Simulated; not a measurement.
All-electron atom: Hf+ in [Xe] 4f14 5d1 6s2 (the NIST ground configuration). Method: scalar-relativistic Kohn-Sham, r2SCAN, spin-polarised, spherical densities, finite nucleus; open shells are filled with parallel spins first (spin-orbit coupling, left out, can overturn this in heavy ions); meta-GGA in the generalised Kohn-Sham scheme; Fermi nuclear charge, rms radius 5.347 fm; computed with a radial shooting solver on a logarithmic mesh with Libxc functionals.

Radial electron density D(r) = 4 pi r^2 rho(r):

| r (bohr) | D(r) (e/bohr) | spin D(r) |
|---|---|---|
| 0.00202 | 19.46 | 0.0000227 |
| 0.002352 | 24.02 | 0.0000274 |
| 0.002738 | 29.42 | 0.0000324 |
| 0.003187 | 35.69 | 0.0000375 |
| 0.003711 | 42.85 | 0.0000421 |
| 0.00432 | 50.81 | 0.0000452 |
| 0.005029 | 59.38 | 0.0000450 |
| 0.005854 | 68.27 | 0.0000391 |
| 0.006815 | 77.02 | 0.0000239 |
| 0.007998 | 85.42 | -0.00000818 |
| 0.009311 | 91.92 | -0.0000610 |
| 0.01084 | 96.29 | -0.000145 |
| 0.01262 | 98.05 | -0.000268 |
| 0.01469 | 97.12 | -0.000440 |
| 0.0171 | 94.04 | -0.000662 |
| 0.01991 | 90.08 | -0.000919 |
| 0.02318 | 87.18 | -0.00117 |
| 0.02698 | 87.49 | -0.00131 |
| 0.03141 | 92.59 | -0.00117 |
| 0.03657 | 102.6 | -0.000456 |
| 0.04257 | 115.3 | 0.00123 |
| 0.04956 | 126.5 | 0.00437 |
| 0.0577 | 131.6 | 0.00938 |
| 0.06717 | 127.9 | 0.0163 |
| 0.07819 | 117.1 | 0.0247 |
| 0.09103 | 105.4 | 0.0327 |
| 0.106 | 100.3 | 0.0378 |
| 0.1234 | 105.4 | 0.0366 |
| 0.1436 | 115.4 | 0.0271 |
| 0.1672 | 119.4 | 0.0104 |
| 0.1946 | 109.2 | -0.00730 |
| 0.2266 | 87.38 | -0.0163 |
| 0.2638 | 66.67 | -0.00907 |
| 0.3071 | 58.70 | 0.0136 |
| 0.3575 | 63.64 | 0.0386 |
| 0.4162 | 70.42 | 0.0466 |
| 0.4845 | 68.41 | 0.0276 |
| 0.5641 | 56.36 | -0.00716 |
| 0.6567 | 40.84 | -0.0279 |
| 0.7645 | 28.32 | -0.00109 |
| 0.89 | 20.69 | 0.0906 |
| 1.044 | 15.97 | 0.242 |
| 1.216 | 12.32 | 0.400 |
| 1.415 | 8.713 | 0.520 |
| 1.648 | 5.547 | 0.565 |
| 1.918 | 3.325 | 0.532 |
| 2.233 | 2.085 | 0.441 |
| 2.6 | 1.481 | 0.323 |
| 3.027 | 1.113 | 0.204 |
| 3.523 | 0.7758 | 0.105 |
| 4.102 | 0.4584 | 0.0411 |
| 4.775 | 0.2179 | 0.00991 |
| 5.559 | 0.08026 | 0.000160 |
| 6.472 | 0.02221 | -0.000847 |
| 7.534 | 0.004469 | -0.000329 |
| 8.771 | 0.0006323 | -0.0000675 |

D(r) has 4 maxima, at r = 0.0129, 0.0586, 0.163, 0.437 bohr, and minima at 0.0247, 0.106, 0.307 bohr, inside which lie 1.90, 11.09, 29.70 electrons.

Cost: the calculation behind this took 0.39 s on one thread (processor not recorded).
